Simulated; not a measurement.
The actinium ion Ac11+, 78 electrons, occupied as [Xe] 4f14 5d10 (the NIST ground configuration). Calculated with a radial shooting solver on a logarithmic mesh with Libxc functionals: scalar-relativistic Kohn-Sham, LDA (Slater exchange, Perdew-Wang correlation), spin-polarised, spherical densities, point nucleus.

X-ray form factor f0, the Fourier transform of the density (f0(0) = 78):

sin(theta)/lambda (1/angstrom)  f0 (electrons)
0.05                                    77.620
0.1                                     76.505
0.15                                    74.724
0.2                                     72.384
0.25                                    69.616
0.3                                     66.561
0.4                                     60.118
0.5                                     53.925
0.6                                     48.463
0.8                                     40.004
1                                       33.859
1.25                                    27.796
1.5                                     22.946
2                                       16.765

The calculation behind this took 0.3 s of wall time on one thread of AMD EPYC 7R43. The host was shared with other jobs, which can slow a run.
